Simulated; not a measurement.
Consider the ligand exchange at the Si–N bond: `C=C[SiH2]N` + `F[SiH](F)S` → `C=C[SiH2]S[SiH](F)F` + NH₃.

Calculated with an electronic-structure code (gas phase, PBE0-D4/def2-TZVP geometries, no zero-point term in ΔE). CCSD(T)/CBS is the MP2 limit (def2-TZVPP, def2-QZVPP) plus CCSD(T) − MP2 in def2-TZVPP, frozen cores. This one scheme is used for every species. Functionals use def2-TZVPP. B3LYP here is the variant with VWN-RPA as its local correlation; programs differ in this. One conformer a species, not always the lowest.

`C=C[SiH2]N`:

Z-matrix (Å, degrees):
```
Si
C 1 1.865
N 1 1.715 2 114.9
H 1 1.488 2 108.4 3 -120.8
H 1 1.488 2 108.4 3 120.8
C 2 1.330 1 123.1 3 0.1
H 2 1.091 1 118.8 3 -179.9
H 3 1.006 1 121.5 2 75.9
H 3 1.006 1 121.5 2 -76.3
H 6 1.087 2 122.6 1 180.0
H 6 1.087 2 121.2 1 -0.0
```

`F[SiH](F)S`:

Cartesian coordinates in Å:
```
F 0.100 -0.278 1.675
Si 0.359 0.284 0.216
F 1.559 -0.579 -0.356
S -1.356 0.105 -0.990
H 0.756 1.697 0.292
H -1.418 -1.230 -0.837
```

`C=C[SiH2]S[SiH](F)F`:

Z-matrix (Å, degrees):
```
Si
C 1 1.848
S 1 2.163 2 111.6
H 1 1.484 2 112.8 3 114.7
H 1 1.483 2 109.3 3 -121.9
C 2 1.331 1 121.5 3 116.5
H 2 1.088 1 119.4 3 -62.3
Si 3 2.098 1 99.8 2 -48.4
H 6 1.086 2 122.1 1 -179.4
H 6 1.086 2 121.7 1 0.1
F 8 1.588 3 111.2 1 -40.2
F 8 1.586 3 112.1 1 78.1
H 8 1.471 3 110.2 1 -161.5
```

NH₃:

Z-matrix (Å, degrees):
```
N
H 1 1.013
H 1 1.013 2 107.1
H 1 1.013 2 107.1 3 -114.5
```

CCSD(T)/CBS gives -26.2 kJ/mol.

(1) Another level gave -27.5 kJ/mol. Which?
A. B3LYP/def2-TZVPP
B. CCSD/def2-TZVPP
C. MP2/def2-TZVPP
D. PBE0/def2-TZVPP

Largest T1 diagnostic among the species: 0.012.

Results:

(1) C. MP2/def2-TZVPP -27.5, PBE0 -23.4, CCSD/def2-TZVPP -18.7, B3LYP -12.2 kJ/mol.

In def2-TZVPP, CCSD(T) changes the Hartree–Fock value by −16.4 kJ/mol (the triples alone add −4.1 kJ/mol) and MP2 changes it by −21.1 kJ/mol. The D4 term adds −13.8 kJ/mol with B3LYP and −8.2 kJ/mol with PBE0; it sums over pairs of atoms, weighted by their polarisabilities, and B3LYP, whose exchange is more repulsive, gets the larger term.

CCSD(T)/CBS has its own doubt, a few kJ/mol and more with outer-core shells, so smaller differences from it don't rank the levels.

Wall times of runs on species here (4 to 13 atoms): PBE0-D4/def2-TZVPP single point (4 runs), 0.46 to 6.5 s each on 2 threads, plus one NVIDIA H100 GPU for one of the runs; MP2/def2-QZVPP single point (3 runs), 3.9 to 51 s each on 2 threads, plus one NVIDIA H100 GPU for one of the runs; PBE0-D4/def2-TZVP relaxation (4 runs), 2.4 to 64 s each on 2 threads, plus one NVIDIA H100 GPU for one of the runs; PBE0-D4/def2-TZVP vibrational analysis (3 runs), 7.5 s to 5.3 min each on 2 threads. The processor was AMD EPYC 7R13 (where recorded). Some hosts and some GPUs were shared, and the program was a development build.
